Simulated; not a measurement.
Reactions of C2H5ClOSi, SMILES `C=C(Cl)O[SiH3]`.

Isolated molecules relaxed with PBE0-D4/def2-TZVP; ΔE leaves out vibrations. CCSD(T)/CBS is the MP2 limit (def2-TZVPP, def2-QZVPP) plus CCSD(T) − MP2 in def2-TZVPP, frozen cores. This one scheme is used for every species. DFT in def2-TZVPP. def2 core potentials past Kr. For As, Br, Ge, I, Se outer-core shells are correlated without core-valence functions, which leaves a few kJ/mol of doubt a bond. Scalar relativity is left out up to krypton. One conformer a species, not always the lowest.

```json
{"reaction": "`C=C(Cl)O[SiH3]` + HBr → `C=C(Cl)Br` + `O[SiH3]`", "CCSD(T)/CBS(def2) (eV)": "0.03"}
{"reaction": "`C=C(Cl)O[SiH3]` + `[AsH3]` → `[SiH3][AsH2]` + `C=C(O)Cl`", "CCSD(T)/CBS(def2) (eV)": "0.59"}
{"reaction": "`C=C(Cl)O[SiH3]` + `[SiH3]C[SeH]` → `[SiH3]C[Se][SiH3]` + `C=C(O)Cl`", "CCSD(T)/CBS(def2) (eV)": "?"}
{"reaction": "`C=C(Cl)O[SiH3]` + `N=C([SiH3])S` → `N=C([SiH3])S[SiH3]` + `C=C(O)Cl`", "CCSD(T)/CBS(def2) (eV)": "0.40"}
{"reaction": "`C=C(Cl)O[SiH3]` + `OB(F)F` → `FB(F)O[SiH3]` + `C=C(O)Cl`", "CCSD(T)/CBS(def2) (eV)": "0.01"}
{"reaction": "`C=C(Cl)O[SiH3]` + `[OH][GeH2][SiH3]` → `[SiH3][O][GeH2][SiH3]` + `C=C(O)Cl`", "CCSD(T)/CBS(def2) (eV)": "?"}
{"reaction": "`C=C(Cl)O[SiH3]` + `C[S][AlH][OH]` → `C[S][Al]([OH])[SiH3]` + `C=C(O)Cl`", "CCSD(T)/CBS(def2) (eV)": "0.81"}
{"reaction": "`C=C(Cl)O[SiH3]` + HI → `C=C(Cl)I` + `O[SiH3]`", "CCSD(T)/CBS(def2) (eV)": "-0.10"}
```

Fill in the missing values. (An estimate is asked.)

The program gave: `C=C(Cl)O[SiH3]` + `[SiH3]C[SeH]` → `[SiH3]C[Se][SiH3]` + `C=C(O)Cl`: +0.29 eV; `C=C(Cl)O[SiH3]` + `[OH][GeH2][SiH3]` → `[SiH3][O][GeH2][SiH3]` + `C=C(O)Cl`: -0.17 eV.

Largest T1 diagnostic: 0.014, for `N=C([SiH3])S[SiH3]`.

Wall times of runs on species here (2 to 12 atoms): PBE0-D4/def2-TZVPP single point (19 runs), 0.35 to 4.7 s each; PBE0-D4/def2-TZVP relaxation (19 runs), 1.4 to 98 s each; CCSD(T)/def2-QZVPP single point (4 runs), 2.6 s to 2.5 min each; CCSD(T)/def2-TZVPP single point (19 runs), 0.8 s to 4.1 min each. They ran on 2 to 4 threads of various AMD EPYC, Arm Neoverse and Intel Xeon processors (where recorded). Some hosts were shared with other jobs. The program was a development build.
